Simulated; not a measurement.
Geometry optimisation, RKS PBE-D4/6-31G*.

input.yaml

```yaml
crystal:
  periodic: [false, false, false]
  atoms:
    - { symbol: Al, position_ang: [-0.019062, 0.176071, -0.128083] }
    - { symbol: F, position_ang: [-0.104394, 0.315568, 1.56061] }
    - { symbol: C, position_ang: [1.791148, 0.077753, -0.89989] }
    - { symbol: H, position_ang: [2.018332, -1.005997, -0.990474] }
    - { symbol: H, position_ang: [1.763904, 0.4529, -1.941793] }
    - { symbol: C, position_ang: [2.906438, 0.777568, -0.098623] }
    - { symbol: H, position_ang: [3.908807, 0.595515, -0.536588] }
    - { symbol: H, position_ang: [2.757616, 1.874609, -0.068518] }
    - { symbol: H, position_ang: [2.93844, 0.428486, 0.952444] }
    - { symbol: C, position_ang: [-1.742911, 0.103403, -1.083388] }
    - { symbol: H, position_ang: [-2.281827, -0.796856, -0.726043] }
    - { symbol: H, position_ang: [-2.371181, 0.956381, -0.763987] }
    - { symbol: C, position_ang: [-1.612589, 0.070012, -2.619241] }
    - { symbol: H, position_ang: [-2.596955, -0.007338, -3.118217] }
    - { symbol: H, position_ang: [-1.122427, 0.980773, -3.008864] }
    - { symbol: H, position_ang: [-1.008391, -0.791661, -2.960845] }
    - { symbol: Cl, position_ang: [0.180384, -2.865785, 1.43921] }
    - { symbol: H, position_ang: [0.074767, -1.715401, 2.119689] }
basis:
  gaussian: { orbitals: "6-31G*" }
hamiltonian:
  xc: pbe
  dispersion: d4
relax:
  f_tol: 0.03
  max_steps: 50
output:
  orbitals: {}
```

Command:

```bash
$ dft run input.yaml --threads 4 --pin off --max-ram 5120MiB --backend cpu --events-out ev --progress --plain --runs-dir out
```

Problem. Where does it end, and by what steps?

Solution. The forces met the threshold. The force dipped under the threshold on the way, but the program's further checks kept it going. After 23 steps the energy has fallen by 0.147 eV; H5 moved furthest, 1.23 Å.

| step | energy less start (eV) | largest force component (eV/Å) | accepted |
| --- | --- | --- | --- |
| 0 | 0.0000 | 0.817 | yes |
| 1 | -0.0608 | 0.391 | yes |
| 2 | -0.0803 | 0.448 | yes |
| 3 | -0.0959 | 0.240 | yes |
| 4 | -0.1038 | 0.150 | yes |
| 5 | -0.1081 | 0.044 | yes |
| 6 | -0.1101 | 0.025 | yes |
| 7 | -0.1121 | 0.045 | yes |
| 8 | -0.1136 | 0.121 | yes |
| 9 | -0.1157 | 0.100 | yes |
| 10 | -0.1207 | 0.185 | yes |
| 11 | -0.1246 | 0.148 | yes |
| 12 | -0.1307 | 0.085 | yes |
| 13 | -0.1317 | 0.227 | yes |
| 14 | -0.1382 | 0.075 | yes |
| 15 | -0.1404 | 0.041 | yes |
| 16 | -0.1376 | 0.277 | no |
| 17 | -0.1090 | 0.516 | no |
| 18 | -0.1417 | 0.019 | yes |
| 19 | -0.1436 | 0.047 | yes |
| 20 | -0.1439 | 0.136 | yes |
| 21 | -0.1454 | 0.061 | yes |
| 22 | -0.1461 | 0.012 | yes |
| 23 | -0.1470 | 0.018 | yes |

```xyz
18
Properties=species:S:1:pos:R:3
Al -0.009 0.229 -0.162
F -0.129 0.516 1.562
C 1.779 0.541 -0.926
H 1.911 -0.160 -1.774
H 1.786 1.549 -1.386
C 2.953 0.405 0.064
H 3.929 0.584 -0.424
H 2.866 1.124 0.898
H 2.991 -0.604 0.509
C -1.744 0.120 -1.087
H -2.427 -0.513 -0.488
H -2.204 1.130 -1.078
C -1.656 -0.406 -2.534
H -2.645 -0.432 -3.028
H -0.998 0.222 -3.160
H -1.251 -1.434 -2.569
Cl 0.256 -2.184 0.983
H 0.074 -1.061 1.725
```

Whether the end is a true minimum wasn't checked by a vibrational analysis.

Time of the run: 61 s on 4 threads of Arm Neoverse V1, on a shared host, peak memory 0.21 GiB.
